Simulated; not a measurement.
Task: Coulomb parameter of the 4f shell of the erbium ion Er+ in the model configuration [Xe] 4f10 5d2 6s1, as a second difference U = [E(n + 0.25) + E(n - 0.25) - 2 E(n)] / (0.25)^2 with all orbitals relaxed. "Bare": the charge of the atom changes with n. "Screened": the 5d shell takes up the change at fixed total charge, which measures U(4f,4f) + U(5d,5d) - 2 U(4f,5d). Calculated with a radial shooting solver on a logarithmic mesh with Libxc functionals: scalar-relativistic Kohn-Sham, PBEsol, spin-unpolarised, spherical densities, finite nucleus; Fermi nuclear charge, rms radius 5.2516 fm. Estimate both.

Result: U(bare) = 17.098 eV, U(screened by 5d) = 6.066 eV, against the Slater integral F0(4f,4f) = 34.322 eV with frozen orbitals.

Time and hardware: 5 timed runs behind this took 0.11 to 0.13 s of wall time each (median 0.12 s), on one thread (processor not recorded).
